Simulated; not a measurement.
Someone meant to run PBE0/3-21G on C2HF2O2, doublet, geometry from GFN2-xTB.

The program was given this input:
Input:
```yaml
crystal:
  periodic: [false, false, false]
  atoms:
    - {symbol: O, position_ang: [1.00908423, 1.50155229, 0.03543537]}
    - {symbol: C, position_ang: [0.71160733, 0.32632795, 0.04060336]}
    - {symbol: O, position_ang: [1.60255857, -0.67830943, 0.12156161]}
    - {symbol: C, position_ang: [-0.63484075, -0.16142983, -0.03898753]}
    - {symbol: F, position_ang: [-1.68096637, 0.62644498, -0.12569638]}
    - {symbol: F, position_ang: [-0.96947956, -1.43320129, -0.03424534]}
    - {symbol: H, position_ang: [2.50027146, -0.31452482, 0.17380460]}
basis:
  gaussian:
    orbitals_basis: 3-21G.json
hamiltonian:
  xc: pbe0
magnetization: {spin_polarized: true, initial_magnetization: 1}
```
The basis file holds 3-21G in the JSON format of the Basis Set Exchange.

What the program printed (banner, timings and long lists left out):

```
Error: YAML parse error: error: line 13 column 5: unknown field `orbitals_basis`, expected one of orbitals, fitting, final_grid, nuclear_model, ghost_atoms, point_charges, symmetry_tolerance_ang, pivot_positions_ang, initial_orbitals, maximum_overlap, occupation
  --> <input>:13:5
   |
11 | basis:
12 |   gaussian:
13 |     orbitals_basis: 3-21G.json
   |     ^ unknown field `orbitals_basis`, expected one of orbitals, fitting, final_grid, nuclear_model, ghost_atoms, point_charges, symmetry_tolerance_ang, pivot_positions_ang, initial_orbitals, maximum_overlap, occupation
14 | hamiltonian:
15 |   xc: pbe0
   |
```

Question: Find the mistake and give the fix.

Answer: A key is misspelt. The program stops before any SCF cycle: `Error: YAML parse error: error: line 13 column 5: unknown field 'orbitals_basis', expected one of orbitals, fitting, final_grid, nuclear_model, ghost_atoms, point_charges, symmetry_tolerance_ang, pivot_positions_ang, initial_orbitals, maximum_overlap, occupati`. Mend: orbitals.
Input:
```diff
   gaussian:
-    orbitals_basis: 3-21G.json
+    orbitals: 3-21G.json
 hamiltonian:
```
The mended run converges to -424.10860 Eh.
